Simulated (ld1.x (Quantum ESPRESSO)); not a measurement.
# PW91 TM dataset for neon (Ne), scalar-relativistic all-electron reference.

Ne, norm-conserving Troullier–Martins (Kleinman–Bylander form), made with ld1.x (Quantum ESPRESSO) 7.5 (PW91, scalar-relativistic). Core [He], reference 2s2 2p6. Waves: 2p (bound): rc 1.50 bohr; 2s (bound): rc 0.50 bohr. Local part: the s channel. Core correction: Bessel-smoothed model core inside 0.45 bohr.

All-electron outer shells of the reference configuration (PW91, scalar-relativistic, ld1.x):

```
shell  level (eV)  outermost node (bohr)  outermost maximum (bohr)
   1s     -831.31                      –                      0.10
   2s      -36.45                   0.22                      0.68
   2p      -13.44                      –                      0.62
```

Task: Estimate the cutoffs (Ry, on a coarse ladder) from which the occupation-weighted sum of valence levels, in a spherical-Bessel basis at the reference potential, stays within 10 and 1 mRy of its value at 400 Ry.

Result: 300 Ry and over 300 Ry.

Task: Does the potential have ghost states?

Result: No extra level below or beside the all-electron valence levels (p, s, d, f tested).

Task: Which valence shell sets the plane-wave cutoff?

Result: 2s: its level needs over 300 Ry to come within 1 mRy, against 80 Ry for 2p.

Task: Tests: 2s2 2p5; 2s2 2p4; 2s2 2p3; 2s2 2p5.5; 2s1 2p6; 2s2 2p2. Which has the largest error in its energy relative to the reference configuration, and how large is it?

Result: 2s2 2p2, with +3801 meV (all-electron minus pseudo) on +228.40 eV.

The calculation behind this needed 0.71 s of wall time on one thread (processor not recorded).
